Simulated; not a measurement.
All-electron atom: neutral meitnerium in [Rn] 5f14 6d7 7s2 (a chosen configuration; the ground configuration is not known).

Method: Dirac Kohn-Sham, PBEsol, spin-unpolarised, spherical densities, point nucleus; open shells fill j = l - 1/2 first; computed with a radial shooting solver on a logarithmic mesh with Libxc functionals.

Energy parts (Ry):
total: -88115.4408
kinetic: 124433.4219
electron-nucleus: -242920.1752
Hartree: 31685.4345
exchange-correlation: -1314.1219

Orbitals (lengths in bohr, moments of r in powers of bohr; r(max) is where P^2 peaks):
| orbital | occ. | eigenvalue (Ry) | r(max) | <r^4> |
|---|---|---|---|---|
| 1s1/2 | 2 | -13147.42 | 0.005606 | 7.277e-08 |
| 2s1/2 | 2 | -2635.969 | 0.03630 | 8.920e-06 |
| 2p1/2 | 2 | -2551.075 | 0.02420 | 4.792e-06 |
| 2p3/2 | 4 | -1865.150 | 0.03573 | 0.00001329 |
| 3s1/2 | 2 | -699.8409 | 0.1043 | 0.0003213 |
| 3p1/2 | 2 | -662.1805 | 0.09538 | 0.0002639 |
| 3p3/2 | 4 | -497.2906 | 0.1178 | 0.0005508 |
| 3d3/2 | 4 | -443.6162 | 0.08924 | 0.0003334 |
| 3d5/2 | 6 | -414.6211 | 0.09478 | 0.0004028 |
| 4s1/2 | 2 | -196.2399 | 0.2311 | 0.006091 |
| 4p1/2 | 2 | -178.6704 | 0.2261 | 0.005965 |
| 4p3/2 | 4 | -132.2170 | 0.2674 | 0.01127 |
| 4d3/2 | 4 | -106.3504 | 0.2534 | 0.01080 |
| 4d5/2 | 6 | -98.67404 | 0.2642 | 0.01262 |
| 4f5/2 | 6 | -64.65480 | 0.2168 | 0.01061 |
| 4f7/2 | 8 | -62.42304 | 0.2214 | 0.01141 |
| 5s1/2 | 2 | -49.11360 | 0.4624 | 0.09076 |
| 5p1/2 | 2 | -41.53829 | 0.4688 | 0.1013 |
| 5p3/2 | 4 | -28.53660 | 0.5477 | 0.1922 |
| 5d3/2 | 4 | -17.92719 | 0.5691 | 0.2642 |
| 5d5/2 | 6 | -16.07027 | 0.5919 | 0.3132 |
| 6s1/2 | 2 | -8.20979 | 0.9314 | 1.751 |
| 6p1/2 | 2 | -5.65192 | 0.9876 | 2.490 |
| 5f5/2 | 6 | -3.77063 | 0.6496 | 0.8376 |
| 5f7/2 | 8 | -3.40983 | 0.6630 | 0.9370 |
| 6p3/2 | 4 | -3.18156 | 1.190 | 5.900 |
| 7s1/2 | 2 | -0.59763 | 2.274 | 106.9 |
| 6d3/2 | 4 | -0.51733 | 1.489 | 34.17 |
| 6d5/2 | 3 | -0.35737 | 1.592 | 53.99 |

The highest occupied level is 6d5/2 at -4.862 eV. Summed over all electrons, <r^2> = 81.76 bohr^2, which gives a Langevin (diamagnetic) susceptibility term of -64.8 x 10^-6 cm^3/mol. The density falls to 0.001 e/bohr^3 at r = 4.53 bohr.

Time and hardware: the calculation behind this took 0.22 s of wall time on one thread (processor not recorded).
